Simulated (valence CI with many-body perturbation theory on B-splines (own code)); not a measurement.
## Energy levels of Bk⁸³⁺

Computed by relativistic CI+MBPT: four valence electrons over a frozen Dirac-Fock core [Ne], a basis of 11 s, 11 p, 10 d, 8 f, 5 g, 2 h functions for each j, with the one-electron correlation potential Σ1, the two-electron term Σ2, the three-electron term Σ3, Breit, model QED; selected CI, second order for the rest, scaled by the run's own slope (own B-spline code, finite nucleus).

No measured spectrum was set against this ion. As an estimate, large intervals hold to a few tenths of a per cent, small ones and those within an open d or f shell to about a per cent. Among the levels kept, up to 590 cm⁻¹ of a level comes from second order outside the variational space, and about a tenth of that is noise between levels of different J, which matters for small intervals.

Levels 46 to 90 of 165, with energies above the lowest level, (3s^2 3p1/2^2) J=0. "Leading %" is the weight of the configuration and term that name the level; weights of strongly mixed levels are sums over their largest components and can fall short. In the jj column 3d3/2^4 stands for four electrons in 3d with j = 3/2.

| No. | Configuration | Term | J | E (eV) | Leading % | Second component | g | Leading jj |
| --- | --- | --- | --- | --- | --- | --- | --- | --- |
| 46 | 3s²3d² | ³F | 2 | 3435.0 | 36 | 16 % 3s3p²3d ³F | 0.874 | 3s^2 3d3/2^2 (52 %) |
| 47 | 3s²3d² | ³P | 0 | 3470.4 | 38 | 30 % 3s3p²3d ³P |  | 3s^2 3d3/2^2 (59 %) |
| 48 | 3s3p²3d | ⁵D | 4 | 3545.4 | 46 | 35 % 3s3p²3d ⁵F | 1.365 | 3s 3p1/2 3p3/2 3d5/2 (99 %) |
| 49 | 3s3p²3d | ³P | 2 | 3575.1 | 34 | 17 % 3s3p²3d ⁵P | 1.342 | 3s 3p1/2 3p3/2 3d5/2 (97 %) |
| 50 | 3s3p3d² | ⁵G° | 2 | 3575.4 | 28 | 22 % 3s3p3d² ³F° | 0.752 | 3s 3p1/2 3d3/2^2 (65 %) |
| 51 | 3s3p²3d | ³G | 5 | 3577.6 | 64 | 36 % 3s3p²3d ⁵F | 1.246 | 3s 3p1/2 3p3/2 3d5/2 (100 %) |
| 52 | 3s3p²3d | ³F | 3 | 3587.8 | 38 | 33 % 3s3p²3d ⁵P | 1.305 | 3s 3p1/2 3p3/2 3d5/2 (98 %) |
| 53 | 3p³3d | ³P° | 0 | 3601.9 | 46 | 16 % 3p³3d ⁵D° |  | 3p1/2^2 3p3/2 3d3/2 (70 %) |
| 54 | 3s3p²3d | ³D | 3 | 3602.8 | 60 | 13 % 3s3p²3d ³F | 1.262 | 3s 3p1/2 3p3/2 3d5/2 (96 %) |
| 55 | 3s3p²3d | ³P | 1 | 3606.2 | 33 | 28 % 3s3p²3d ³D | 1.158 | 3s 3p1/2 3p3/2 3d5/2 (99 %) |
| 56 | 3p³3d | ³F° | 3 | 3607.5 | 12 | 11 % 3s3p3d² ⁵G° | 0.992 | 3s 3p1/2 3d3/2^2 (56 %) |
| 57 | 3s3p3d² | ⁵G° | 2 | 3608.2 | 25 | 12 % 3p³3d ³D° | 0.794 | 3s 3p1/2 3d3/2^2 (50 %) |
| 58 | 3s3p²3d | ³F | 4 | 3608.9 | 42 | 32 % 3s3p²3d ¹G | 1.160 | 3s 3p1/2 3p3/2 3d5/2 (96 %) |
| 59 | 3p³3d | ³D° | 1 | 3613.1 | 29 | 23 % 3p³3d ³P° | 1.020 | 3p1/2^2 3p3/2 3d3/2 (84 %) |
| 60 | 3s3p²3d | ¹D | 2 | 3614.2 | 34 | 15 % 3s3p²3d ³P | 1.100 | 3s 3p1/2 3p3/2 3d5/2 (96 %) |
| 61 | 3s3p²3d | ³D | 3 | 3622.4 | 32 | 15 % 3s²3d² ³F | 1.165 | 3s 3p1/2 3p3/2 3d5/2 (84 %) |
| 62 | 3s3p²3d | ³F | 4 | 3625.8 | 48 | 23 % 3s3p²3d ³G | 1.144 | 3s 3p1/2 3p3/2 3d5/2 (84 %) |
| 63 | 3s3p²3d | ³P | 1 | 3629.5 | 33 | 30 % 3s3p²3d ³D | 1.042 | 3s 3p1/2 3p3/2 3d5/2 (85 %) |
| 64 | 3p³3d | ³F° | 3 | 3630.6 | 15 | 12 % 3p³3d ³G° | 1.018 | 3p1/2^2 3p3/2 3d3/2 (56 %) |
| 65 | 3s3p²3d | ³D | 2 | 3646.8 | 14 | 14 % 3s3p²3d ¹D | 1.165 | 3s 3p1/2 3p3/2 3d5/2 (72 %) |
| 66 | 3s3p²3d | ¹P | 1 | 3647.8 | 24 | 24 % 3s3p²3d ³S | 1.206 | 3s 3p1/2 3p3/2 3d5/2 (91 %) |
| 67 | 3s3p²3d | ¹F | 3 | 3648.0 | 32 | 20 % 3s3p²3d ³F | 1.110 | 3s 3p1/2 3p3/2 3d5/2 (82 %) |
| 68 | 3s3p²3d | ³P | 0 | 3651.3 | 52 | 41 % 3s3p²3d ¹S |  | 3s 3p1/2 3p3/2 3d5/2 (95 %) |
| 69 | 3s3p²3d | ³D | 2 | 3663.4 | 33 | 27 % 3s3p²3d ³P | 1.158 | 3s 3p1/2 3p3/2 3d5/2 (98 %) |
| 70 | 3s3p3d² | ³D° | 1 | 3670.5 | 36 | 25 % 3s3p3d² ⁵F° | 0.708 | 3s 3p1/2 3d3/2^2 (97 %) |
| 71 | 3s3p3d² | ³P° | 0 | 3671.4 | 36 | 33 % 3s3p3d² ⁵D° |  | 3s 3p1/2 3d3/2^2 (70 %) |
| 72 | 3s3p3d² | ³P° | 1 | 3681.4 | 25 | 20 % 3s3p3d² ³D° | 1.154 | 3s 3p1/2 3d3/2^2 (87 %) |
| 73 | 3s3p3d² | ³D° | 2 | 3686.0 | 15 | 14 % 3s3p3d² ⁵F° | 1.110 | 3s 3p1/2 3d3/2^2 (83 %) |
| 74 | 3s²3d² | ³F | 3 | 3697.9 | 63 | 12 % 3s3p²3d ³F | 1.062 | 3s^2 3d3/2 3d5/2 (63 %) |
| 75 | 3s²3d² | ¹G | 4 | 3708.5 | 62 | 19 % 3s²3d² ³F | 1.048 | 3s^2 3d3/2 3d5/2 (81 %) |
| 76 | 3s²3d² | ³P | 2 | 3710.8 | 35 | 18 % 3s²3d² ¹D | 1.152 | 3s^2 3d3/2 3d5/2 (69 %) |
| 77 | 3s²3d² | ³P | 1 | 3716.9 | 76 | 9 % 3s3p²3d ³P | 1.458 | 3s^2 3d3/2 3d5/2 (76 %) |
| 78 | 3s3p3d² | ⁵G° | 3 | 3881.9 | 29 | 20 % 3s3p3d² ⁵F° | 1.093 | 3s 3p1/2 3d3/2 3d5/2 (93 %) |
| 79 | 3p³3d | ³F° | 4 | 3884.9 | 32 | 15 % 3p³3d ⁵D° | 1.180 | 3p1/2^2 3p3/2 3d5/2 (65 %) |
| 80 | 3s3p3d² | ⁵D° | 2 | 3887.0 | 16 | 10 % 3s3p3d² ⁵P° | 1.217 | 3s 3p1/2 3d3/2 3d5/2 (78 %) |
| 81 | 3s3p3d² | ⁵D° | 1 | 3896.4 | 36 | 33 % 3s3p3d² ⁵P° | 1.751 | 3s 3p1/2 3d3/2 3d5/2 (97 %) |
| 82 | 3s3p3d² | ⁵G° | 4 | 3899.5 | 33 | 20 % 3s3p3d² ³G° | 1.124 | 3s 3p1/2 3d3/2 3d5/2 (84 %) |
| 83 | 3p³3d | ³P° | 2 | 3908.0 | 14 | 13 % 3p³3d ¹D° | 1.181 | 3p1/2^2 3p3/2 3d5/2 (63 %) |
| 84 | 3p²3d² | ³F | 2 | 3913.5 | 41 | 21 % 3p²3d² ⁵G | 0.759 | 3p1/2^2 3d3/2^2 (99 %) |
| 85 | 3p³3d | ³D° | 3 | 3922.1 | 20 | 9 % 3p³3d ¹F° | 1.197 | 3p1/2^2 3p3/2 3d5/2 (59 %) |
| 86 | 3s3p3d² | ³G° | 3 | 3924.2 | 39 | 19 % 3s3p3d² ³F° | 0.990 | 3s 3p1/2 3d3/2 3d5/2 (96 %) |
| 87 | 3s3p3d² | ³G° | 5 | 3925.2 | 33 | 31 % 3s3p3d² ³H° | 1.094 | 3s 3p1/2 3d3/2 3d5/2 (100 %) |
| 88 | 3s3p3d² | ³H° | 4 | 3930.0 | 47 | 21 % 3s3p3d² ¹G° | 0.928 | 3s 3p1/2 3d3/2 3d5/2 (95 %) |
| 89 | 3s3p3d² | ¹D° | 2 | 3934.6 | 24 | 13 % 3s3p3d² ³D° | 1.020 | 3s 3p1/2 3d3/2 3d5/2 (98 %) |
| 90 | 3p³3d | ¹P° | 1 | 3940.0 | 20 | 20 % 3p³3d ³P° | 1.131 | 3p1/2^2 3p3/2 3d5/2 (71 %) |

Where two levels of one J and parity lie close, their mixing, g and order are uncertain.

The run behind this took 1.7 min on one thread of Arm Neoverse V2. The host was shared with other jobs, which can slow a run.
